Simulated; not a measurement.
Reactions of CH4BClS, SMILES `CSBCl`.

Gas-phase electronic energies from the program, PBE0-D4/def2-TZVP geometries. CCSD(T)/CBS adds triple-zeta CCSD(T) − MP2 to the extrapolated MP2 energy (def2 sets, frozen cores). This one scheme is used for every species. DFT in def2-TZVPP. For Se outer-core shells are correlated without core-valence functions, which leaves a few kJ/mol of doubt a bond. Scalar relativity is left out up to krypton. Each species was taken in one conformer, which may not be the lowest.

| reaction | CCSD(T)/CBS(def2) (eV) |
| --- | --- |
| `CSBCl` + `CSBO` → `CSB(C)O` + `SBCl` | -0.59 |
| `CSBCl` + CH₃OH → `COBCl` + CH₃SH | ? |
| `CSBCl` + H₂Se → `ClB[SeH]` + CH₃SH | 0.12 |
| `CSBCl` + `OCS` → `SCOBCl` + CH₃SH | -0.60 |
| `CSBCl` + `C[SiH2]N` → `N[SiH2]CBCl` + CH₃SH | 0.65 |
| `CSBCl` + `CC` → `CCBSC` + HCl | ? |
| `CSBCl` + `FC(F)(F)O[SiH](Cl)Cl` → `FC(F)(F)OBCl` + `CS[SiH](Cl)Cl` | -0.03 |
| `CSBCl` + `CS[SiH3]` → `CS[SiH2]BCl` + CH₃SH | 1.12 |
| `CSBCl` + `CC(=O)[SeH]` → `C[Se]C(C)=O` + `SBCl` | ? |

(1) Fill in the missing values. (Estimate.)

Largest T1 diagnostic: 0.014, for `CC(=O)[SeH]`.

## Answers

(1) Computed: `CSBCl` + CH₃OH → `COBCl` + CH₃SH: -0.58 eV; `CSBCl` + `CC` → `CCBSC` + HCl: +0.87 eV; `CSBCl` + `CC(=O)[SeH]` → `C[Se]C(C)=O` + `SBCl`: -0.06 eV.

Wall-clock times of runs on species here: PBE0-D4/def2-TZVP vibrational analysis (16 runs), 1.5 s to 8.4 min each. They ran on 2 to 4 threads of various AMD EPYC, Arm Neoverse and Intel Xeon processors (where recorded). Some shared hosts; development build.
